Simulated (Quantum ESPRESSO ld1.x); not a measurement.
Fm IV, 97 electrons, occupied as [Rn] 5f10 6d1 (not the ground configuration). Method: scalar-relativistic Kohn-Sham, BLYP, spin-unpolarised, spherical densities, point nucleus; computed with ld1.x of Quantum ESPRESSO 7.5.

X-ray form factor f0, the Fourier transform of the density (f0(0) = 97):

sin(theta)/lambda (1/angstrom)  f0 (electrons)
0.05                                    96.075
0.1                                     93.480
0.15                                    89.662
0.2                                     85.150
0.25                                    80.403
0.3                                     75.745
0.4                                     67.343
0.5                                     60.400
0.6                                     54.689
0.8                                     45.799
1                                       39.174
1.25                                    32.890
1.5                                     27.871
2                                       20.260

Cost: the run behind this took 1.9 s of wall time on one thread (processor not recorded).
